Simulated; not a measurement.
Results of a calculation; reference values are marked as such.
Species: Tb26+. Configuration: [Ar] 3d10 4s2 4p5.75 4d3 5s0.25 (fractional occupations, a model configuration). Level of theory: non-relativistic Kohn-Sham, BLYP, spin-unpolarised, spherical densities, point nucleus; relativity is left out, which matters for an element this heavy (a radial shooting solver on a logarithmic mesh with Libxc functionals).

Local quantities along the radius. ELF = 1/(1 + alpha^2) is the electron localisation function; alpha = (tau - tau_W)/tau_unif compares the Pauli kinetic energy density with that of the uniform gas; r v_xc is r times the local exchange-correlation potential (hartree bohr); -r V(r) is the screened charge that the Kohn-Sham potential presents (atomic units).

r (bohr),ELF,alpha,r v_xc,-r V(r)
0.001298,0.999,0.02326,-0.1090,64.62
0.001487,0.999,0.02404,-0.1186,64.56
0.00169,0.999,0.02491,-0.1288,64.49
0.001921,0.999,0.02594,-0.1401,64.42
0.0022,0.999,0.02724,-0.1535,64.32
0.002501,0.999,0.02871,-0.1674,64.23
0.002842,0.999,0.03049,-0.1829,64.11
0.003256,0.999,0.03279,-0.2009,63.98
0.003701,0.999,0.03546,-0.2196,63.84
0.00424,0.998,0.03900,-0.2411,63.66
0.004819,0.998,0.04319,-0.2630,63.47
0.005477,0.998,0.04851,-0.2864,63.26
0.006275,0.997,0.05584,-0.3127,63.01
0.007132,0.996,0.06495,-0.3387,62.73
0.008106,0.994,0.07710,-0.3654,62.43
0.009287,0.991,0.09482,-0.3942,62.06
0.01056,0.986,0.1182,-0.4210,61.68
0.012,0.978,0.1514,-0.4469,61.25
0.01374,0.960,0.2032,-0.4725,60.74
0.01562,0.929,0.2758,-0.4941,60.21
0.01775,0.872,0.3833,-0.5126,59.62
0.02034,0.766,0.5523,-0.5287,58.93
0.02312,0.625,0.7747,-0.5407,58.21
0.02628,0.477,1.047,-0.5511,57.43
0.0301,0.365,1.319,-0.5631,56.51
0.03421,0.326,1.439,-0.5810,55.57
0.03889,0.351,1.359,-0.6147,54.56
0.04455,0.444,1.120,-0.6735,53.42
0.05063,0.563,0.8805,-0.7410,52.27
0.05801,0.672,0.6981,-0.8095,50.95
0.06593,0.726,0.6137,-0.8612,49.62
0.07494,0.725,0.6158,-0.8958,48.22
0.08585,0.655,0.7261,-0.9126,46.65
0.09758,0.526,0.9488,-0.9133,45.11
0.1109,0.395,1.237,-0.9096,43.52
0.1271,0.343,1.384,-0.9247,41.81
0.1444,0.406,1.208,-0.9869,40.21
0.1641,0.551,0.9027,-1.085,38.64
0.188,0.695,0.6630,-1.172,37.01
0.2137,0.758,0.5654,-1.207,35.52
0.2429,0.737,0.5971,-1.186,34.12
0.2783,0.577,0.8569,-1.110,32.74
0.3163,0.316,1.470,-1.016,31.56
0.3595,0.196,2.026,-0.9461,30.50
0.4118,0.307,1.504,-0.9940,29.57
0.4681,0.590,0.8341,-1.113,28.88
0.532,0.766,0.5534,-1.143,28.24
0.6095,0.788,0.5192,-1.075,27.66
0.6927,0.690,0.6708,-0.9445,27.24
0.7936,0.418,1.179,-0.7750,26.90
0.902,0.140,2.476,-0.6337,26.68
1.025,0.035,5.222,-0.5425,26.56
1.175,0.014,8.451,-0.4877,26.49
1.335,0.012,9.158,-0.4808,26.48
1.517,0.014,8.353,-0.6018,26.60
1.738,0.016,7.941,-0.6335,26.63
1.976,0.012,9.178,-0.2219,26.22
2.245,0.005,13.47,-0.1339,26.13

On this mesh the ELF has minima near r = 0.034, 0.13, 0.36 bohr, which separate the shells, and maxima near 0.066 (0.73), 0.21 (0.76), 0.61 (0.79).

Run time: the run behind this took 0.14 s on one thread of Intel Xeon Platinum 8259CL. The host was shared, so the time is rough.
